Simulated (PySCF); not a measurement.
Screening by computed properties: pick the candidate that meets the target.

All species are isolated and taken at one optimised geometry, non-relativistic unless stated; the electronic structure was computed with PySCF and density fitting.

The conformers computed, where there is a choice (atom-mapped SMILES and torsion angles):
- `[CH:1]#[C:2]/[C:3]([CH3:4])=[C:5](\[CH3:6])[C:7]([CH3:8])=[S:9]`: C3–C5–C7–C8 177°
- `[CH3:1][CH2:2][CH2:3]/[CH:4]=[CH:5]/[C:6]#[C:7][SiH3:8]`: C1–C2–C3–C4 179°, C2–C3–C4–C5 118°
- `[OH:1][c:2]1[cH:3][cH:4][c:5]([F:6])[cH:7][cH:8]1`: H–O1–C2–C3 0°
- `[OH:1][c:2]1[cH:3][cH:4][cH:5][cH:6][c:7]1[F:8]`: H–O1–C2–C3 180°
- `[CH3:1][CH2:2][CH2:3][CH2:4][NH:5][N:6]([CH3:7])[SiH3:8]`: C1–C2–C3–C4 -179°, C2–C3–C4–N5 62°, C3–C4–N5–N6 -175°, C4–N5–N6–C7 93°
- `[CH3:1][CH2:2][N:3]([CH3:4])[N:5]([SiH3:6])[CH2:7][CH3:8]`: C1–C2–N3–C4 177°, C2–N3–N5–Si6 -66°, N3–N5–C7–C8 -65°
- `[CH3:1][C@@H:2]([F:3])[O:4][C@@H:5]([F:6])[CH:7]([F:8])[F:9]`: C1–C2–O4–C5 172°, C2–O4–C5–F6 84°, O4–C5–C7–F8 59°

(1) Wanted: HOMO–LUMO gap below 5 eV (PBE0/pcSseg-1) and smallest rotational constant below 1.3 GHz (GFN2-xTB), at GFN2-xTB geometries. Which candidate meets both?
A. `C(C/C=C/C#C[SiH3])C`
B. `C#C/C(C)=C(\C)C(C)=S`
C. `c1ccc(O)c(c1)F`
D. `Oc1ccc(F)cc1`
E. `CCCCNN(C)[SiH3]`

(2) Wanted: dipole moment above 2.3 D (PBE0/pcSseg-1) and HOMO energy above -6.7 eV (PBE0/pcSseg-1), at GFN2-xTB geometries. Which candidate meets both?
A. `CCC/C=C/C#C[SiH3]`
B. `C[C@@H](F)O[C@@H](F)C(F)F`
C. `CCN(N([SiH3])CC)C`
D. `C#C/C(C)=C(\C)C(C)=S`
E. `Oc1ccc(F)cc1`

Results:

(1) B. Computed values:
| species | HOMO–LUMO gap | smallest rotational constant |
| --- | --- | --- |
| C#C/C(C)=C(\C)C(C)=S | 3.31 eV | 0.699 GHz |
| C(C/C=C/C#C[SiH3])C | 5.86 eV | 0.387 GHz |
| Oc1ccc(F)cc1 | 5.98 eV | 1.165 GHz |
| c1ccc(O)c(c1)F | 6.41 eV | 1.344 GHz |
| CCCCNN(C)[SiH3] | 6.84 eV | 0.596 GHz |

(2) D. Computed values:
```csv
species,dipole moment,HOMO energy
CCN(N([SiH3])CC)C,0.62 D,-6.15 eV
CCC/C=C/C#C[SiH3],1.69 D,-6.80 eV
Oc1ccc(F)cc1,2.12 D,-6.56 eV
C[C@@H](F)O[C@@H](F)C(F)F,2.41 D,-9.57 eV
C#C/C(C)=C(\C)C(C)=S,2.94 D,-6.02 eV
```

Run times: 7 timed runs behind this (PBE0/pcSseg-1 NMR shielding; inputs of 13 to 24 atoms) needed 17 s to 2.2 min of wall time each (median 41 s), on one thread of Arm Neoverse V1 (where recorded). Some hosts were shared with other jobs.
